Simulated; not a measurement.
Input (CCSD(T)/def2-SVPD):

Input:
```yaml
crystal:
  periodic: [false, false, false]
  atoms:
    - {symbol: Sn, position_ang: [-0.18070202, -0.06619543, 0.31402801]}
    - {symbol: F, position_ang: [1.82466234, 0.14524483, 0.28065493]}
    - {symbol: F, position_ang: [-0.25944832, -1.35532571, -1.23492295]}
    - {symbol: F, position_ang: [-0.56131392, 1.57783327, -0.79033206]}
basis:
  gaussian:
    orbitals: def2-SVPD
total_charge: -1
magnetization: {spin_polarized: false}
correlation: {method: ccsd_t, electrons: outside_noble_gas}
output: {forces: true}
```

Output:

```
Functional definition: HF
integrals: 0.15 GiB planned
1089 factors; integrals over basis functions are off by at most 1.4e-4 eV
mean field: 0.41 GiB planned
mean field evaluation 1: about -13920.8090 eV, gradient 2.2e1 eV
mean field evaluation 2: about -13920.9257 eV, gradient 2.2e1 eV
mean field evaluation 4: about -13922.0158 eV, gradient 2.0e0 eV
mean field evaluation 8: about -13922.0371 eV, gradient 1.6e-1 eV
mean field evaluation 16: about -13921.5959 eV, gradient 1.3e1 eV
mean field -13922.03736070 eV, -511.6254363099 hartree, gradient 2.6e-6 eV, S^2 0.000000; 0 other end points of the search recorded, 0 dependent functions left out
12 core orbitals not correlated, not the lowest: weight in the atoms' cores, before any rotation towards them, 0.870 or more for the frozen orbitals, at most 0.132 for the correlated occupied ones
reference -13922.03736070 eV, -511.6254363099 hartree; 13, 13 occupied and 76, 76 virtual orbitals, 1089 factors
densities: 0.56 GiB planned
second order -18.94742765 eV of doubles, -0.00000000 eV of singles
coupled cluster: 0.41 GiB planned
cycle   1  -18.39859353 eV  change    5.5e-1 eV  update   1.4e-1
cycle   2  -18.92463534 eV  change   -5.3e-1 eV  update   4.9e-2
cycle   3  -19.05588337 eV  change   -1.3e-1 eV  update   2.3e-2
cycle   4  -19.05037222 eV  change    5.5e-3 eV  update   5.1e-3
cycle   5  -19.04316163 eV  change    7.2e-3 eV  update   2.2e-3
cycle   6  -19.04389025 eV  change   -7.3e-4 eV  update   7.2e-4
cycle   7  -19.04428338 eV  change   -3.9e-4 eV  update   3.0e-4
cycle   8  -19.04412213 eV  change    1.6e-4 eV  update   1.0e-4
cycle   9  -19.04407441 eV  change    4.8e-5 eV  update   3.1e-5
cycle  10  -19.04410956 eV  change   -3.5e-5 eV  update   1.3e-5
cycle  11  -19.04409882 eV  change    1.1e-5 eV  update   4.6e-6
perturbative correction -0.47693699 eV, -0.0175271112 hartree
the calculation of the forces begins
Total energy: -13941.55839651 eV, -512.3428211442 hartree
Atom 0 at    -0.180702    -0.066195     0.314028 Å, force    -0.376288    -0.137843     0.653922 eV/Å
Atom 1 at     1.824662     0.145245     0.280655 Å, force     0.400098     0.050125    -0.059040 eV/Å
Atom 2 at    -0.259448    -1.355326    -1.234923 Å, force     0.015918    -0.226487    -0.338419 eV/Å
Atom 3 at    -0.561314     1.577833    -0.790332 Å, force    -0.039728     0.314205    -0.256464 eV/Å
Dipole moment:    -0.361306    -0.132355     0.627886 e Å
```
